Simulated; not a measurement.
Problem. Method: scalar-relativistic Kohn-Sham, exchange-only LDA, spin-polarised, spherical densities, finite nucleus; open shells are filled with parallel spins first (spin-orbit coupling, left out, can overturn this in heavy ions); Fermi nuclear charge, rms radius of each element as measured or else 0.836 A^(1/3) + 0.57 fm; computed with a radial shooting solver on a logarithmic mesh with Libxc functionals. Response by self-consistent Sternheimer equations with the Hartree and adiabatic exchange-only LDA kernel, the relativistic mass of each level held fixed and spin-orbit coupling left out. For heavy and open-shell atoms this level of theory can miss by tens of per cent. Rank Tc, Cm, Ta, Cr, Fe (NIST ground configurations) by static dipole polarisability, largest first.

Solution. Cm 144.9, Tc 96.02, Ta 86.74, Cr 71.47, Fe 64.00 bohr^3.

Cost: 5 timed runs behind this took 0.94 to 4.5 s of wall time each (median 2.1 s), on one thread (processor not recorded).
